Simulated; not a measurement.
Reactions of BrClGaHO, SMILES `[OH][Ga]([Cl])[Br]`.

Gas-phase electronic energies from the program, PBE0-D4/def2-TZVP geometries. CCSD(T)/CBS is the MP2 limit (def2-TZVPP, def2-QZVPP) plus CCSD(T) − MP2 in def2-TZVPP, frozen cores. This one scheme is used for every species, atoms too. DFT in def2-TZVPP. No spin–orbit coupling; open shells (•) take unrestricted orbitals. Spin–orbit coupling would lower the free atoms: a little for Cl. Bonds to Br, Ga are less sure, by a few kJ/mol each and by 10 to 20 or more in all where they break to atoms, as the def2 sets lack core-valence functions. Scalar relativity is left out up to krypton. Each species was taken in one conformer, which may not be the lowest.

```json
{"reaction": "`[OH][Ga]([Cl])[Br]` + HCl → `[OH][Ga]([Cl])[Cl]` + HBr", "CCSD/CBS(def2) (kJ/mol)": "13", "r2SCAN-D4 (kJ/mol)": "11", "PBE0-D4 (kJ/mol)": "13", "HF/CBS(def2) (kJ/mol)": "10"}
{"reaction": "`[OH][Ga]([Cl])[Br]` + H₂ → `[OH][GaH][Br]` + HCl", "CCSD/CBS(def2) (kJ/mol)": "81", "r2SCAN-D4 (kJ/mol)": "88", "PBE0-D4 (kJ/mol)": "83", "HF/CBS(def2) (kJ/mol)": "80"}
{"reaction": "`[OH][Ga]([Cl])[Br]` → Cl• + `[OH][Ga][Br]`•", "CCSD/CBS(def2) (kJ/mol)": "426", "r2SCAN-D4 (kJ/mol)": "415", "PBE0-D4 (kJ/mol)": "416", "HF/CBS(def2) (kJ/mol)": "321"}
{"reaction": "`[OH][Ga]([Cl])[Br]` + CH₃OH → `C[O][Ga]([OH])[Br]` + HCl", "CCSD/CBS(def2) (kJ/mol)": "59", "r2SCAN-D4 (kJ/mol)": "61", "PBE0-D4 (kJ/mol)": "65", "HF/CBS(def2) (kJ/mol)": "71"}
{"reaction": "`[OH][Ga]([Cl])[Br]` + silanol → `[OH][Ga]([Cl])[O][SiH3]` + HBr", "CCSD/CBS(def2) (kJ/mol)": "53", "r2SCAN-D4 (kJ/mol)": "57", "PBE0-D4 (kJ/mol)": "61", "HF/CBS(def2) (kJ/mol)": "55"}
{"reaction": "`[OH][Ga]([Cl])[Br]` + silanol → `[OH][Ga]([Br])[O][SiH3]` + HCl", "CCSD/CBS(def2) (kJ/mol)": "40", "r2SCAN-D4 (kJ/mol)": "46", "PBE0-D4 (kJ/mol)": "49", "HF/CBS(def2) (kJ/mol)": "45"}
{"reaction": "`[OH][Ga]([Cl])[Br]` + HCl → `[Cl][Ga]([Cl])[Br]` + H₂O", "CCSD/CBS(def2) (kJ/mol)": "-56", "r2SCAN-D4 (kJ/mol)": "-53", "PBE0-D4 (kJ/mol)": "-59", "HF/CBS(def2) (kJ/mol)": "-60"}
{"reaction": "`[OH][Ga]([Cl])[Br]` → `[Cl][Ga][Br]`• + `[OH]`•", "CCSD/CBS(def2) (kJ/mol)": "439", "r2SCAN-D4 (kJ/mol)": "417", "PBE0-D4 (kJ/mol)": "416", "HF/CBS(def2) (kJ/mol)": "293"}
{"reaction": "`[OH][Ga]([Cl])[Br]` + HBr → `[OH][Ga]([Br])[Br]` + HCl", "CCSD/CBS(def2) (kJ/mol)": "-13", "r2SCAN-D4 (kJ/mol)": "-11", "PBE0-D4 (kJ/mol)": "-13", "HF/CBS(def2) (kJ/mol)": "-10"}
{"reaction": "`[OH][Ga]([Cl])[Br]` + H₂O → `[OH][Ga]([OH])[Br]` + HCl", "CCSD/CBS(def2) (kJ/mol)": "58", "r2SCAN-D4 (kJ/mol)": "57", "PBE0-D4 (kJ/mol)": "62", "HF/CBS(def2) (kJ/mol)": "62"}
```

Task: Give the CCSD(T)/CBS values in the same order. (An estimate is asked.)

Result: the program gave: 13, 84, 434, 57, 53, 40, -55, 450, -13, 57 kJ/mol.

Largest T1 diagnostic: 0.014, for `[OH][Ga][Br]`•.

Wall-clock times of runs on species here (2 to 9 atoms): PBE0-D4/def2-TZVPP single point (18 runs), 0.05 to 11 s each on 2 to 4 threads; CCSD(T)/def2-QZVPP single point (7 runs), 0.15 to 87 s each on 2 threads, plus one NVIDIA H100 GPU for one of the runs; r2SCAN-D4/def2-TZVPP single point (18 runs), 0.2 to 13 s each on 2 to 4 threads; MP2/def2-QZVPP single point (11 runs), 3.9 to 35 s each on 2 to 4 threads, plus one NVIDIA H100 GPU for 3 of the runs; PBE0-D4/def2-TZVP relaxation (18 runs), 0.15 to 54 s each on 2 to 4 threads, plus one NVIDIA H100 GPU for 3 of the runs; PBE0-D4/def2-TZVP vibrational analysis (17 runs), 0.15 s to 9.2 min each on 2 to 4 threads, plus one NVIDIA H100 GPU for 2 of the runs. They ran on AMD EPYC 7R13 or AMD EPYC 9R45 (where recorded). Some hosts and some GPUs were shared, so the times are rough. The program was a development build.
